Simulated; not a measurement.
Species: No III. Configuration: [Rn] 5f14.

All-electron calculation, scalar-relativistic Kohn-Sham, PBE, spin-polarised, spherical densities, finite nucleus; Fermi nuclear charge, rms radius 5.9 fm (estimated from 0.836 A^(1/3) + 0.57 fm). Program: a radial shooting solver on a logarithmic mesh with Libxc functionals.

Energy parts (hartree):
part                       energy
total                 -36540.9273
kinetic                45155.3449
electron-nucleus      -94479.3721
Hartree                13354.3462
exchange-correlation    -571.2463

Orbitals (lengths in bohr, moments of r in powers of bohr; r(max) is where P^2 peaks):
| orbital | occ. | eigenvalue (hartree) | <r^2> | <r^4> | r(max) |
|---|---|---|---|---|---|
| 1s | 2 | -5510.677 | 0.0001927 | 1.106e-07 | 0.006633 |
| 2s | 2 | -1074.096 | 0.002838 | 0.00001432 | 0.04084 |
| 2p | 6 | -855.2009 | 0.002706 | 0.00001473 | 0.03612 |
| 3s | 2 | -280.1088 | 0.01824 | 0.0005037 | 0.1166 |
| 3p | 6 | -220.7243 | 0.02052 | 0.0006587 | 0.1221 |
| 3d | 10 | -177.2264 | 0.01727 | 0.0005177 | 0.1004 |
| 4s | 2 | -75.74590 | 0.08242 | 0.009679 | 0.2585 |
| 4p | 6 | -56.43543 | 0.09938 | 0.01430 | 0.2815 |
| 4d | 10 | -39.85554 | 0.1073 | 0.01750 | 0.2839 |
| 4f | 14 | -23.30520 | 0.1005 | 0.01737 | 0.2421 |
| 5s | 2 | -17.89608 | 0.3328 | 0.1544 | 0.5236 |
| 5p | 6 | -11.66848 | 0.4332 | 0.2665 | 0.5884 |
| 5d | 10 | -5.94164 | 0.5825 | 0.5100 | 0.6544 |
| 6s | 2 | -2.89842 | 1.627 | 3.836 | 1.097 |
| 6p | 6 | -1.49805 | 2.716 | 11.27 | 1.351 |
| 5f | 14 | -0.76976 | 1.356 | 4.170 | 0.7847 |

The highest occupied level is 5f at -20.946 eV. Summed over all electrons, <r^2> = 51.22 bohr^2, which gives a Langevin (diamagnetic) susceptibility term of -40.6 x 10^-6 cm^3/mol. The density falls to 0.001 e/bohr^3 at r = 3.43 bohr.

The calculation behind this took 0.33 s on one thread of Arm Neoverse V2. The host was shared with other jobs.
